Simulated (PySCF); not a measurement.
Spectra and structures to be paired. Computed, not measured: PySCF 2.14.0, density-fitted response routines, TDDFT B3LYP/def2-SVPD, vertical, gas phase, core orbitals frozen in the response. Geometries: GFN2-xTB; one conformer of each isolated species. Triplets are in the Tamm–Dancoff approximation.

A. `[SiH3]C1=PC=CN=C1`
B. `O=S=Nc1ccccc1`
C. `CC(=S)C=C1C=C1`
D. `C1=CNN=C1`
E. `O=C[C@H]1COC[SiH2]1`

Lowest singlet levels (six at most, fewer where fewer were computed) with oscillator strengths:

1. 4.26 eV (f 0.000); 5.49 eV (f 0.017); 6.09 eV (f 0.007); 6.30 eV (f 0.002); 6.54 eV (f 0.044); 6.61 eV (f 0.036); T1 3.72 eV
2. 3.65 eV (f 0.007); 4.42 eV (f 0.000); 4.74 eV (f 0.029); 4.87 eV (f 0.006); 5.17 eV (f 0.056); 5.32 eV (f 0.001); T1 3.09 eV
3. 6.60 eV (f 0.006); 6.72 eV (f 0.004); 6.74 eV (f 0.057); 6.94 eV (f 0.000); 7.09 eV (f 0.080); 7.36 eV (f 0.021); T1 4.76 eV
4. 3.63 eV (f 0.001); 3.89 eV (f 0.024); 3.95 eV (f 0.406); 4.36 eV (f 0.005); 5.53 eV (f 0.040); 5.71 eV (f 0.018); T1 2.25 eV
5. 2.43 eV (f 0.000); 3.10 eV (f 0.000); 3.66 eV (f 0.025); 4.15 eV (f 0.248); 5.16 eV (f 0.028); 5.54 eV (f 0.006); T1 2.10 eV

**Question.** Match each spectrum to its molecule.

**Answer.** 1 = E, 2 = A, 3 = D, 4 = B, 5 = C.
- A: S1 at 3.65 eV, HOMO→LUMO (99%); Löwdin shares by element: HOMO nitrogen 44%, carbon 20% or more, phosphorus 14% (atoms not listed hold the other 22%); LUMO phosphorus 38%, carbon 30% or more, nitrogen 15% (atoms not listed hold the other 17%); HOMO -7.16 and LUMO -2.41 eV; point group Cs, 1 of its 6 listed states under f = 0.0005.
- B: S1 at 3.63 eV, HOMO-2→LUMO (99%); Löwdin shares by element: HOMO carbon 31% or more, oxygen 15%, nitrogen 12% (atoms not listed hold the other 42%); LUMO sulfur 33%, nitrogen 21%, oxygen 19%, carbon 7% or more (atoms not listed hold the other 20%); HOMO -7.02 and LUMO -3.07 eV; point group Cs.
- C: S1 at 2.43 eV, HOMO→LUMO (95%); Löwdin shares by element: HOMO sulfur 76%, carbon 15% or more; LUMO carbon 56% or more, sulfur 25% (atoms not listed hold the other 18%); HOMO -5.43 and LUMO -1.78 eV.
- D: S1 at 6.60 eV, HOMO→LUMO+1 (99%); Löwdin shares by element: HOMO carbon 53% or more, nitrogen 35%; LUMO nitrogen 44%, carbon 35% or more (atoms not listed hold the other 21%); HOMO -7.05 and LUMO 0.17 eV; point group Cs, 1 of its 6 listed states under f = 0.0005.
- E: S1 at 4.26 eV, HOMO→LUMO (86%), HOMO-1→LUMO (10%); Löwdin shares by element: HOMO oxygen 65%, carbon 20% or more (atoms not listed hold the other 15%); LUMO carbon 46% or more, oxygen 28% or more, silicon 9% (atoms not listed hold the other 17%); HOMO -7.15 and LUMO -1.20 eV.
A and B have S1 within 0.03 eV of each other; their strongest listed levels stand at 5.17 eV (f 0.056) and 3.95 eV (f 0.406).

Timing: 5 timed runs behind this (TDDFT B3LYP/def2-SVPD; inputs of 9 to 15 atoms) took 6.7 to 47 s of wall time each (median 26 s), on one thread of Arm Neoverse N1 or Intel Xeon 6975P-C (where recorded). Some hosts were shared with other jobs.
